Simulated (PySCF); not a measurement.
# Computed vibrations of Ra(CH3)2

Ra(CH3)2 (singlet). PySCF 2.14.0, RKS PBE0, Ra CRENBL with ECP78, C def2-SVP, H def2-SVP; non-relativistic Hamiltonian with scalar-relativistic core potentials where named; density fitting; no spin-orbit coupling. Central differences of gradients.

```xyz
9

Ra    0.0000    0.0000   -0.2087
C     2.1389    0.0000    1.5110
H     3.1400    0.0000    1.0325
H     2.1308    0.8797    2.1870
H     2.1308   -0.8797    2.1870
C    -2.1389    0.0000    1.5110
H    -3.1400    0.0000    1.0325
H    -2.1308   -0.8797    2.1870
H    -2.1308    0.8797    2.1870
```

Run from Python with OMP_NUM_THREADS=2. Where DIIS fails, smearing, a level shift and second-order steps follow.
It took 58 s on 2 threads of Arm Neoverse V1 (shared host).

What are the harmonic wavenumbers and infrared intensities?

Modes are labelled in C2v; negative numbers are unstable modes, those under 60 cm⁻¹ near the noise; a finer grid moves soft modes by up to 10 cm⁻¹.
```tsv
cm⁻¹	km/mol	symmetry
-34	–	a2
-28	–	b2
75	1.4	a1
305	1.9	b1
321	0.0	a2
326	23.6	a1
329	115.9	b1
331	87.4	b2
396	22.9	a1
1093	23.3	b1
1096	33.9	a1
1413	0.0	a2
1417	0.6	b2
1417	0.0	b1
1420	3.1	a1
2973	109.8	b1
2976	58.2	a1
3066	34.0	b1
3066	0.0	a2
3067	55.3	a1
3068	91.9	b2
```

Is this a minimum?

Probably not: 2 unstable, though so soft as to be near the noise; the lowest moves the atoms so:
```
Ra   0.00  0.00  0.00
C    0.00 -0.02  0.00
H    0.00  0.38  0.00
H   -0.22 -0.23  0.27
H    0.22 -0.23 -0.27
C    0.00  0.02  0.00
H    0.00 -0.38  0.00
H    0.22  0.23  0.27
H   -0.22  0.23 -0.27
```
